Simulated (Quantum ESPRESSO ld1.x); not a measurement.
Results of a calculation; reference values are marked as such.
Q: These are the eigenvalues of the occupied orbitals of an atom or ion with whole-number occupations (eV). Code: ld1.x of Quantum ESPRESSO 7.5. Model: Dirac Kohn-Sham, BLYP, spin-unpolarised, spherical densities, point nucleus.

orbital  eigenvalue
1s1/2       -101251
2s1/2      -18529.0
2p1/2      -17831.4
2p3/2      -14920.5
3s1/2      -4592.27
3p1/2      -4276.73
3p3/2      -3616.12
3d3/2      -3107.82
3d5/2      -2970.21
4s1/2      -1133.22
4p1/2      -993.787
4p3/2      -826.562
4d3/2      -602.006
4d5/2      -570.900
4f5/2      -277.256
4f7/2      -269.618
5s1/2      -249.051
5p1/2      -197.513
5p3/2      -160.820
5d3/2      -85.7398
5d5/2      -80.4290
6s1/2      -46.6915
6p1/2      -32.1809
6p3/2      -25.9983
7p1/2       -6.7571

Which element is it, and in what charge state? The configuration may be excited. Open shells, if any, fill j = l - 1/2 first.

A: Z = 87, francium, charge +1: Fr+ in [Xe] 4f14 5d8 6s2 6p6 7p2. The list shows which subshells hold electrons but not how many an open one holds; the 1s level, -3720.9 hartree, gives Z - s = 86.3 by -(Z - s)^2/2, which with screening and relativity narrows Z to a few neighbours, and the depths of the outer levels then fix element, charge and occupations together.

The calculation behind this took 0.85 s of wall time on one thread (processor not recorded).
